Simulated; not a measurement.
Species: Kr0.75+. Configuration: [Ar] 3d10 4s2 4p(up 2.75, down 2.5) (fractional occupations, a model configuration). Calculated with a radial shooting solver on a logarithmic mesh with Libxc functionals: non-relativistic Kohn-Sham, PBE, spin-polarised, spherical densities, point nucleus.

X-ray form factor f0, the Fourier transform of the density (f0(0) = 35.25):

| sin(theta)/lambda (1/angstrom) | f0 (electrons) |
|---|---|
| 0.05 | 34.648 |
| 0.1 | 33.031 |
| 0.15 | 30.839 |
| 0.2 | 28.516 |
| 0.25 | 26.347 |
| 0.3 | 24.439 |
| 0.4 | 21.332 |
| 0.5 | 18.784 |
| 0.6 | 16.497 |
| 0.8 | 12.551 |
| 1 | 9.672 |
| 1.25 | 7.494 |
| 1.5 | 6.311 |
| 2 | 4.981 |

Timing: the run behind this took 0.16 s of wall time on one thread (processor not recorded).
